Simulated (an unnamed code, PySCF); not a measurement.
C4H6BNO, SMILES CC1=CB(O)C=N1. Atoms are numbered in the order given.

```xyz
13

C     -0.4297     2.4921     0.0000
C     -0.1772     1.0330     0.0000
C     -1.0555     0.0058     0.0000
B     -0.1540    -1.2604     0.0000
O     -0.4195    -2.5786     0.0000
C      1.3232    -0.6147     0.0000
N      1.2369     0.6621     0.0000
H      0.0533     2.9498     0.8794
H     -1.5003     2.7323     0.0000
H      0.0533     2.9498    -0.8794
H     -2.1363     0.1530     0.0000
H     -1.3624    -2.7766     0.0000
H      2.3170    -1.0829     0.0000
```
Charge 0, spin multiplicity 1.

Geometry: PBE0-D3(BJ)/def2-SVP. The structure was generated by enumeration, and PubChem lists no compound with its InChIKey, so it may never have been made. One conformer was computed; it need not be the lowest.

Two levels are set side by side: PBE-D3(BJ)/def2-SVP (unnamed code) and PBE0-D3(BJ)/def2-SVP (unnamed code). Each level has its own optimised geometry; the coordinates shown are those of the second. Frequencies come from the Hessian of PySCF at each geometry. Differences are taken from unrounded values.

```
quantity                            PBE0-D3(BJ)  PBE-D3(BJ)  PBE-D3(BJ) minus PBE0-D3(BJ)
----------------------------------  -----------  ----------  ----------------------------
mean bond length (Å)                      1.272       1.282                         0.010
bond C1–C2 (Å)                            1.481       1.487                         0.006
bond C2–C3 (Å)                            1.352       1.363                         0.012
bond C2–N7 (Å)                            1.462       1.478                         0.016
bond C3–B4 (Å)                            1.554       1.559                         0.005
bond B4–O5 (Å)                            1.345       1.357                         0.012
bond B4–C6 (Å)                            1.612       1.617                         0.005
bond C6–N7 (Å)                            1.280       1.293                         0.014
bond C1–H8 (Å)                            1.103       1.112                         0.009
bond C1–H9 (Å)                            1.097       1.105                         0.008
bond C1–H10 (Å)                           1.103       1.112                         0.009
bond C3–H11 (Å)                           1.091       1.099                         0.008
bond O5–H12 (Å)                           0.964       0.976                         0.012
bond C6–H13 (Å)                           1.099       1.107                         0.009
highest harmonic wavenumber (cm⁻¹)         3895        3713                          -181
mean harmonic wavenumber (cm⁻¹)            1342        1293                           -49
zero-point energy (kcal/mol)              63.32       61.00                         -2.33
```

GGA bonds tend to be longer and softer than those of functionals with exact exchange. Differences between two approximate levels are no errors against the true value.
